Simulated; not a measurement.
System: C₂H₉Si₂, charge -1, multiplicity 1. It need not be the lowest isomer of its formula. Whether it binds its extra electron was not tested at this geometry. 
Geometry from a B3LYP-D3(BJ)/def2-TZVP optimisation:
SMILES: [CH2-][SiH](C)[SiH3]
```xyz
13

C     -0.6007     2.0719     0.0850
Si    -0.2579     0.4422    -0.5080
C     -1.7656    -0.7269    -0.5221
Si     1.3711    -0.9384     0.6577
H      0.1008     2.8682    -0.1617
H     -1.0229     2.1852     1.0841
H      0.3172     0.4362    -1.8988
H     -2.5552    -0.3133    -1.1553
H     -1.5075    -1.7285    -0.8792
H     -2.1680    -0.8243     0.4907
H      1.0205    -1.1063     2.1107
H      1.7043    -2.3555     0.2360
H      2.7229    -0.2851     0.7005
```
Charge -1, spin multiplicity 1.

Basis-set convergence of Hartree-Fock and CCSD(T) correlation energies (hartree) with the program. Correlated levels leave the core frozen unless marked. No spin-orbit coupling. Non-relativistic. This anion needs diffuse functions, which these sets lack.

```
basis        functions       E(HF)  E(corr, CCSD(T))
-----------  ---------  ----------  ----------------
cc-pV(D+d)Z        119  -658.79563          -0.60155
cc-pV(T+d)Z        264  -658.85092          -0.72392
cc-pV(Q+d)Z        508         [?]               [?]
```

### Question
Some entries are withheld; supply them.

### Answer

- cc-pV(Q+d)Z, E(HF): -658.86575
- cc-pV(Q+d)Z, E(corr, CCSD(T)): -0.76118
